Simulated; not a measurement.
The gradient vanishes at this geometry of PtCl2.

```xyz
3

Pt     0.0115    -0.0302    -0.9634
Cl     1.7704     0.0427     0.5022
Cl    -1.7820    -0.0125     0.4613
```
Charge 0, spin multiplicity 5.

Problem. Minimum or saddle, according to r2SCAN/def2-TZVP with def2 ECPs, unrestricted?

Solution. Minimum. Modes (cm⁻¹): 117, 301, 325. At this level the state lies 3.46 eV above the end found at multiplicity 3. At this point <S²> = 6.01. Spin–orbit coupling is left out, which matters for heavy atoms.
